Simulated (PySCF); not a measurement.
Adiabatic ionisation energy: calculation against experiment

These are calculated values, ωB97X-D3(BJ)/ma-def2-TZVP in PySCF (grid level 2) at geometries from PBE0-D3(BJ)/def2-SVP. The prefix ma- adds one diffuse s and one diffuse p function on all atoms but H. Zero-point energies come from unscaled PBE0-D3(BJ)/def2-SVP harmonic frequencies.

```
                            molecule  computed / eV  measured / eV  difference
2-methylallylamine, C=C(C)CN (C4H9N)           8.63           8.80       -0.17
              propylene, C=CC (C3H6)           9.51           9.73       -0.22
         isoxazole, c1cnoc1 (C3H3NO)           9.89          10.00       -0.11
    2-methoxyethanol, COCCO (C3H8O2)           9.35          10.13       -0.78
        1,3-butadiyne, C#CC#C (C4H2)           9.98          10.17       -0.19
     1-chloropropane, CCCCl (C3H7Cl)          10.77          10.80       -0.03
               FC(F)(Cl)Br (CBrClF2)          11.16          11.21       -0.05
```

Measured values: NIST Chemistry WebBook, evaluated or the median of agreeing entries. Mean signed difference -0.22 eV, mean absolute 0.22 eV, over these rows.

2-methoxyethanol: the gap is larger than usual, and may come from another state, site, conformer or species, from an onset or band maximum that doesn't mark the energy named, from the functional or basis, or from an outlying measurement.

Task: What do calculation and experiment give for `C1CCCCC1` (C6H12)?

Result: Computed 9.82 eV, measured 9.88 eV.

Timing: 8 timed runs behind this (inputs of 5 to 18 atoms) took 2.3 to 56 min of wall time each (median 9.2 min), on one thread of various Arm Neoverse and Intel Xeon processors. The hosts were shared, so the times are rough.
